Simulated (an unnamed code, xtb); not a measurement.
One start relaxed at several levels (xtb for GFN2-xTB, else the unnamed code in def2-TZVP; correlated levels with the program's default frozen cores; the unnamed code runs restricted): CH4F2Si (intended: SMILES C[SiH](F)F), every atom displaced at random, sigma 0.10 A.

```xyz
8

C     -0.0360    -0.5923     0.7474
Si     0.0466     0.5786    -0.5706
F      0.7113     2.0056    -0.2425
F      0.6753    -0.1215    -2.0802
H      1.0438    -0.9205     0.9237
H     -0.4984    -0.2364     1.7055
H     -0.4201    -1.6575     0.5115
H     -1.5225     0.9439    -0.9948
```
Charge 0, spin multiplicity 1.

MP2 started from a stationary point reached with PBE0/def2-TZVP. Bonds are judged by distance (1.2 times the sum of covalent radii, 1.32 for bridging hydrogen, 1.5 where pieces are held stiffly; atoms across a flat four-ring of two O, N, S or halogen bridges, and doubly bridged s-block atoms, are not joined).

| level | first stationary point | lowering from it (kcal/mol) | final structure | point group | C–Si bonds (Å) | F–Si bonds (Å) | C–H bonds (Å) | lowest mode (cm⁻¹) | rough cost (core-s, shared machine) |
|---|---|---|---|---|---|---|---|---|---|
| GFN2-xTB | minimum | 0.0 | same bonds | Cs | 1.882 | 1.601 | 1.086 to 1.088 | 87 | - |
| PBE | minimum | 0.0 | same bonds | Cs | 1.852 | 1.610 | 1.099 to 1.100 | 137 | 70 |
| PBE0 | minimum | 0.0 | same bonds | Cs | 1.840 | 1.591 | 1.093 | 142 | 100 |
| MP2 | minimum | 0.0 | same bonds | Cs | … | … | … | … | 400 (from a pre-relaxed start) |

Problem. Estimate the withheld MP2 entries.

Solution. 
- MP2, C–Si bonds (Å): 1.842
- MP2, F–Si bonds (Å): 1.594
- MP2, C–H bonds (Å): 1.091
- MP2, lowest mode (cm⁻¹): 150
